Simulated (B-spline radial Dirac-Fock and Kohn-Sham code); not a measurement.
## Core-level shifts of thorium with charge state

The computed values come from a radial atomic solver: relaxed Dirac-Fock hole states (ΔSCF) with Breit and QED corrections and a finite nucleus. Each ion is free and in its tabulated ground configuration. No correlation.

Reference: Th¹⁸⁺, [Xe] 4f14 5d4, with K (1s) 110027.9 eV, L3 (2p3/2) 16683.0 eV, M2 (3p1/2) 5214.2 eV, M4 (3d3/2) 3869.7 eV, O1 (5s) 639.6 eV, Kα1 (K-L3) 93344.9 eV, Kβ1 (K-M3) 105598.7 eV, Lα1 (L3-M5) 12972.2 eV. Shifts from it, in eV (a dash: the subshell is empty, belongs to an open shell averaged over j, or its hole state is left out as unreliable):

```csv
ion,configuration,K (1s),L3 (2p3/2),M2 (3p1/2),M4 (3d3/2),O1 (5s),Kα1,Kβ1,Lα1
Th¹⁹⁺,[Xe] 4f14 5d3,+35.6,+35.5,+34.5,+34.5,+28.9,+0.04,+1.24,+1.07
Th²⁰⁺,[Xe] 4f14 5d2,+72.0,+71.9,+69.8,+69.8,+58.1,+0.09,+2.58,+2.22
Th²¹⁺,[Xe] 4f14 5d1,+109.2,+109.0,+105.7,+105.7,+87.8,+0.16,+4.02,+3.44
Th²²⁺,[Xe] 4f14,+147.2,+146.9,+142.4,+142.4,+117.9,+0.25,+5.56,+4.74
Th²³⁺,[Kr] 4d10 4f14 5s2 5p5,?,?,?,?,?,?,?,?
Th²⁴⁺,[Kr] 4d10 4f14 5s2 5p4,+235.1,+230.5,+222.4,+222.9,+178.0,+4.59,+13.90,+8.01
Th²⁵⁺,[Kr] 4d10 4f14 5s2 5p3,+280.2,+273.3,+262.8,+264.0,+208.5,+6.87,+18.31,+9.78
Th²⁶⁺,[Kr] 4d10 4f14 5s2 5p2,+326.0,+316.7,+304.7,+305.6,+239.3,+9.25,+22.91,+11.62
Th²⁷⁺,[Kr] 4d10 4f14 5s2 5p1,+372.6,+360.8,+346.7,+347.9,+270.4,+11.73,+27.70,+13.53
Th²⁸⁺,[Kr] 4d10 4f14 5s2,+419.9,+405.6,+389.3,+390.7,+301.8,+14.30,+32.68,+15.52
```

Question: Give the missing shifts for Th²³⁺.

Answer: K (1s) +190.7, L3 (2p3/2) +188.4, M2 (3p1/2) +182.1, M4 (3d3/2) +182.3, O1 (5s) +147.8, Kα1 +2.34, Kβ1 +9.60, Lα1 +6.37 (eV).

Over this range K (1s) moves by +419.9 eV and Kα1 by +14.3 eV: a line is a difference of two levels that shift in the same direction.
